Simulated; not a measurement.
**Nudged elastic band run: H$_{4}$C$_{17}$F$_{3}$**

Input file:

```yaml
crystal:
  lattice:
    - [5.048742, 0.0, 0.0]
    - [2.524371, 4.372339, 0.0]
    - [0.0, 0.0, 18.036426]
  atoms:
    - { symbol: H, position: [0.1666667, 0.1666667, 0.0554434] }
    - { symbol: H, position: [0.6666667, 0.1666667, 0.0554434] }
    - { symbol: H, position: [0.1666667, 0.6666667, 0.0554434] }
    - { symbol: H, position: [0.6666667, 0.6666667, 0.0554434] }
    - { symbol: C, position: [0.1666667, 0.1666667, 0.1164311] }
    - { symbol: C, position: [0.6666667, 0.1666667, 0.1164311] }
    - { symbol: C, position: [0.1666667, 0.6666667, 0.1164311] }
    - { symbol: C, position: [0.6666667, 0.6666667, 0.1164311] }
    - { symbol: C, position: [-0.1666667, 0.3333333, 0.1450002] }
    - { symbol: C, position: [0.3333333, 0.3333333, 0.1450002] }
    - { symbol: C, position: [-0.1666667, 0.8333333, 0.1450002] }
    - { symbol: C, position: [0.3333333, 0.8333333, 0.1450002] }
    - { symbol: C, position: [-0.16668525, 0.33336405, 0.23104973] }
    - { symbol: C, position: [0.33333537, 0.33333718, 0.23068737] }
    - { symbol: C, position: [-0.16669382, 0.8333195, 0.23104152] }
    - { symbol: C, position: [0.33337357, 0.83332928, 0.23104232] }
    - { symbol: C, position: [1.417e-05, -1.284e-05, 0.26259045] }
    - { symbol: C, position: [0.50026287, -0.00052218, 0.25823297] }
    - { symbol: C, position: [-0.0005312, 0.50027735, 0.25823223] }
    - { symbol: C, position: [0.50025071, 0.50028453, 0.25822751] }
    - { symbol: F, position: [0.49997637, 8.115e-05, 0.33495046] }
    - { symbol: F, position: [8.04e-05, 0.49999244, 0.33495668] }
    - { symbol: F, position: [0.49992341, 0.50000525, 0.33494942] }
    - { symbol: C, position: [-1.924e-05, 5.545e-05, 0.34656853], spin: 0.38 }
magnetization:
  spin_polarized: true
basis:
  ecutwfc: 420.0
kpoints:
  mp_grid: { grid: [3, 3, 1] }
hamiltonian:
  xc: pbe
  pseudopotentials: { kind: paw, paw: { folder: soft_1 } }
scf:
  occupations: { method: fermi_dirac, width: 0.02 }
  lower_state_search: "off"
neb:
  images: 5
  f_tol: 0.03
  initial_path: linear
  max_iterations: 14
  constraints: [{ sites: [0, 1, 2, 3, 4, 5, 6, 7, 8, 9, 10, 11] }]
  final_atoms:
    - { symbol: H, position: [0.16666668, 0.16666667, 0.05544336] }
    - { symbol: H, position: [0.66666673, 0.16666667, 0.05544336] }
    - { symbol: H, position: [0.16666669, 0.6666667, 0.05544336] }
    - { symbol: H, position: [0.66666673, 0.6666667, 0.05544336] }
    - { symbol: C, position: [0.16666668, 0.16666667, 0.11643105] }
    - { symbol: C, position: [0.66666673, 0.16666667, 0.11643105] }
    - { symbol: C, position: [0.16666669, 0.6666667, 0.11643105] }
    - { symbol: C, position: [0.66666673, 0.6666667, 0.11643105] }
    - { symbol: C, position: [-0.16666667, 0.33333335, 0.14500019] }
    - { symbol: C, position: [0.33333337, 0.33333335, 0.14500019] }
    - { symbol: C, position: [-0.16666666, 0.83333337, 0.14500019] }
    - { symbol: C, position: [0.33333338, 0.83333337, 0.14500019] }
    - { symbol: C, position: [-0.16668146, 0.33336974, 0.23104772] }
    - { symbol: C, position: [0.33332665, 0.33334245, 0.2306874] }
    - { symbol: C, position: [-0.16668939, 0.83332332, 0.23104797] }
    - { symbol: C, position: [0.33336495, 0.83331925, 0.23104984] }
    - { symbol: C, position: [-1.119e-05, 8.41e-06, 0.26258733] }
    - { symbol: C, position: [0.50025546, -0.00050181, 0.25823346] }
    - { symbol: C, position: [-0.00050891, 0.50026438, 0.25823411] }
    - { symbol: C, position: [0.50025827, 0.50025067, 0.25823269] }
    - { symbol: F, position: [0.49994775, 0.00013636, 0.33495823] }
    - { symbol: F, position: [0.00016527, 0.49994153, 0.33495726] }
    - { symbol: F, position: [0.49997266, 0.49989619, 0.33495737] }
    - { symbol: C, position: [2.565e-05, 0.99998796, 0.34656209] }
  order_check: false
```

Command:

```bash
$ dft run input.yaml --threads 2 --pin off --max-ram 5120MiB --backend cpu --events-out ev --progress --plain --runs-dir out
```

Output, in part (warnings, iteration lines):

```
NEB end point (image 0): max|allowed force component| = 4.181e-3 eV/Å (the criterion of neb.relax_end_points is 1.000e-2)
NEB end point (image 6): max|allowed force component| = 2.337e-3 eV/Å (the criterion of neb.relax_end_points is 1.000e-2)
NEB iter   1: max|band force component| = 8.982e3 eV/Å  barrier→ = 1183.7940 eV  barrier← = 1183.7940 eV  Δτ_max = 0.2000 Å  (108 SCF iters)
NEB iter   2: max|band force component| = 6.451e2 eV/Å  barrier→ = 103.6522 eV  barrier← = 103.6522 eV  Δτ_max = 0.1951 Å  (73 SCF iters)
NEB iter   3: max|band force component| = 5.368e2 eV/Å  barrier→ = 85.6437 eV  barrier← = 85.6437 eV  Δτ_max = 0.2000 Å  (66 SCF iters)
NEB iter   4: max|band force component| = 1.969e2 eV/Å  barrier→ = 33.8463 eV  barrier← = 33.8463 eV  Δτ_max = 0.1989 Å  (73 SCF iters)
NEB iter   5: max|band force component| = 1.020e2 eV/Å  barrier→ = 18.2297 eV  barrier← = 18.2297 eV  Δτ_max = 0.2000 Å  (77 SCF iters)
NEB iter   6: max|band force component| = 4.127e1 eV/Å  barrier→ = 10.0357 eV  barrier← = 10.0357 eV  Δτ_max = 0.1947 Å  (91 SCF iters)
NEB iter   7: max|band force component| = 1.816e1 eV/Å  barrier→ = 6.1489 eV  barrier← = 6.1489 eV  Δτ_max = 0.1997 Å  (78 SCF iters)
Error: did not converge after 100 iterations: dr2 = 1.48e-6 (threshold 1.00e-7), under the density mixer `msr1`, which `scf.mixing.algorithm: auto` chose by the deck's other keys (type `scf.mixing.algorithm: msr1` to keep it); raise `scf.max_iter`, which need not help a stalled SCF, or adjust the …
```

The run ended unconverged. The band didn't meet its force threshold, so its energies are provisional: the largest band force was still 18.16 eV/Å, and over the last iterations the top moved between 6.15 and 18.23 eV. Limits of this set-up: coarse k mesh, thin slab, slab without dipole correction.

Final band:

```csv
image,path coordinate (Å),energy (eV)
0,0.00,0.00
1,0.99,1.78
2,1.98,3.61
3,2.95,6.15
4,3.91,3.61
5,4.90,1.78
6,5.89,0.00
```

Run time: 18 min on 2 threads of Arm Neoverse V2, on a shared host, peak memory 1.9 GiB.
